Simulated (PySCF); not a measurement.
Labels have come off several samples. The candidates:

A. 3-fluoroaniline
B. Ethylamine
C. `InChI=1S/C8H10N2/c1-3-5-10-7-8(4-2)6-9-10/h3-4,6-7H,1-2,5H2`
D. `CC(C)c1cnnc(F)c1`
E. SMILES n1ccc(F)cc1
F. `CC(C)/C=C(/Cl)C(=O)F`

Spectrum 1. ¹H NMR (500 MHz, computed): δ 2.77 (q, J = 7.1 Hz, 2H), 1.00 (t, J = 7.1 Hz, 3H), 0.42 (br s, 2H). ¹³C{¹H} NMR (computed): δ 42.9 (CH2), 25.6 (CH3).

Spectrum 2. ¹H NMR (500 MHz, computed): δ 9.42 (s, 1H), 6.84 (m, 1H), 2.56 (sept, 1H), 1.37 (d, 6H). ¹³C{¹H} NMR (computed): δ 176.5 (C), 157.7 (C), 152.8 (CH), 116.7 (CH), 38.7 (CH), 26.1 (CH3).

Spectrum 3. ¹H NMR (500 MHz, computed): δ 8.96 (dd, J = 9.1, 6.4 Hz, 2H), 7.18 (dd, J = 9.1, 6.4 Hz, 2H). ¹³C{¹H} NMR (computed): δ 179.6 (C, d, J = 329.6 Hz), 158.0 (CH, d, J = 3.2 Hz), 116.6 (CH, d, J = 10.3 Hz).

Spectrum 4. ¹H NMR (500 MHz, computed): δ 7.35 (m, 1H), 6.55 (m, 1H), 6.42 (d, 1H), 6.40 (m, 1H), 3.51 (br s, 2H). ¹³C{¹H} NMR (computed): δ 174.6 (C), 153.8 (C), 136.5 (CH), 111.8 (CH), 108.9 (CH), 103.8 (CH).

Spectrum 5. ¹H NMR (500 MHz, computed): δ 6.97 (m, 1H), 4.27 (m, 1H), 1.09 (d, 6H). ¹³C{¹H} NMR (computed): δ 175.4 (CH), 162.2 (C), 126.5 (C), 33.9 (CH), 23.7 (CH3).

Spectrum 6. ¹H NMR (500 MHz, computed): δ 7.79 (m, 1H), 7.34 (m, 1H), 6.75 (m, 1H), 6.26 (m, 1H), 5.79 (m, 1H), 5.68 (m, 1H), 5.48 (m, 1H), 5.32 (m, 1H), 4.87 (d, 2H). ¹³C{¹H} NMR (computed): δ 145.7 (CH), 142.5 (CH), 135.8 (CH), 129.6 (C), 128.3 (CH), 123.7 (CH2), 115.9 (CH2), 59.7 (CH2).

[PySCF 2.14: couplings computed with B3LYP/pcJ-1 (spin–dipole term left out of most H,H and C,H couplings); coordinates at the GFN2-xTB level; shieldings: GIAO PBE0/pcSseg-1; isolated molecule; non-relativistic; equivalent nuclei averaged; a single conformation]

Shifts are taken against calculated references (same method and geometry level): ¹H, ¹³C against TMS. Multiplet labels drop J under 1 Hz and among equivalent protons, and merge close values. Unscaled 3J(H,H) run several per cent high. Splittings of carbon signals by F and P are missing where no couplings were computed. Where no couplings were computed, multiplicities follow the n + 1 count of equivalent neighbours, and m marks all less simple cases (inequivalent or close neighbours, rings, F or P nearby). One-bond C–F couplings are unscaled and too large by tens of Hz. Shifts are as computed. Against solution values, carbons near 30 ppm lie about +3 ppm off and those near 130 ppm about +5 ppm; carbons on Cl a further +6 ppm. Of 1211 compounds with measured shifts, 218 miss one by over three times the rms of a fit or turn the order of signals round; such compounds aren't used in these exercises. Carbons bonded to Cl come out too deshielded. OH and NH positions are gas-phase values without hydrogen bonding to other molecules.

Q: Which spectrum belongs to which compound?

A: 1–B, 2–D, 3–E, 4–A, 5–F, 6–C.

- Spectrum 1 (B): 2 ¹³C signals; δC 42.9 is an sp3 CH2 bonded to N; δC 25.6 is a methyl carbon.
- Spectrum 2 (D): 6 ¹³C signals; δC 176.5 is an aromatic carbon bearing fluorine; δC 152.8 is an aromatic CH next to a ring nitrogen.
- Spectrum 3 (E): 3 ¹³C signals; δC 179.6 is an aromatic carbon bearing fluorine; δC 158.0 is an aromatic CH next to a ring nitrogen.
- Spectrum 4 (A): 6 ¹³C signals; δC 174.6 is an aromatic carbon bearing fluorine; δC 153.8 is an aromatic carbon bearing nitrogen.
- Spectrum 5 (F): 5 ¹³C signals; δC 175.4 is a β carbon of a C=C–C=O unit; δC 126.5 is an α carbon of a C=C–C=O unit.
- Spectrum 6 (C): 8 ¹³C signals; δC 145.7 is an alkene CH; δC 142.5 is an aromatic CH next to a ring nitrogen.

Wall-clock times: B3LYP/pcJ-1 indirect spin-spin coupling (2 runs, 10 to 11 atoms), 7.1 to 58 s each; PBE0/pcSseg-1 NMR shielding (6 runs, 10 to 20 atoms), 4.6 to 85 s each. They ran on one thread of AMD EPYC 7571 or Arm Neoverse N1 (where recorded). The times give a sense of scale, and aren't a controlled comparison. Some hosts were shared with other jobs.
